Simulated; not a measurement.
Species: Pu83+. Configuration: [Ne] 3s1.

Calculated with a radial shooting solver on a logarithmic mesh with Libxc functionals: non-relativistic Kohn-Sham, PBE, spin-polarised, spherical densities, point nucleus; open shells are filled with parallel spins first (spin-orbit coupling, left out, can overturn this in heavy ions); relativity is left out, which matters for an element this heavy.

Energy parts (eV):
total: -470062.41
kinetic: 470049.77
electron-nucleus: -963786.63
Hartree: 28110.77
exchange-correlation: -4436.32

Orbitals (lengths in bohr, moments of r in powers of bohr; r(90%) holds 90 % of the orbital's charge):
| orbital | occ. | eigenvalue (eV) | <1/r> | r(90%) |
|---|---|---|---|---|
| 1s up | 1 | -113276.9 | 93.49 | 0.0286 |
| 1s down | 1 | -113272.1 | 93.48 | 0.0286 |
| 2s up | 1 | -26043.49 | 22.53 | 0.101 |
| 2s down | 1 | -26037.01 | 22.53 | 0.101 |
| 2p up | 3 | -25580.19 | 22.51 | 0.0896 |
| 2p down | 3 | -25574.79 | 22.51 | 0.0896 |
| 3s up | 1 | -11162.23 | 9.716 | 0.221 |
| 3s down | 0 | -11131.00 | 9.729 | 0.221 |

The highest occupied level is 3s up at -11162.2 eV. The density falls to 0.001 e/bohr^3 at r = 0.42 bohr. Spin moment in Bohr magnetons: 1. The spin density at the nucleus is 8469 e/bohr^3 (1s 16, 2s -6, 3s 8459). For comparison, the ionisation energy in NIST's Atomic Spectra Database is 12840 eV (theoretical). In exact Kohn-Sham theory the highest level is minus the ionisation energy; the functional's error, spin-orbit coupling or QED terms that a run lacks, the filling of open shells and the uncertainty of a tabulated value can all part the two. The electron density at the nucleus is 5.923e+05 e/bohr^3.

The run behind this took 0.07 s of wall time on one thread (processor not recorded).
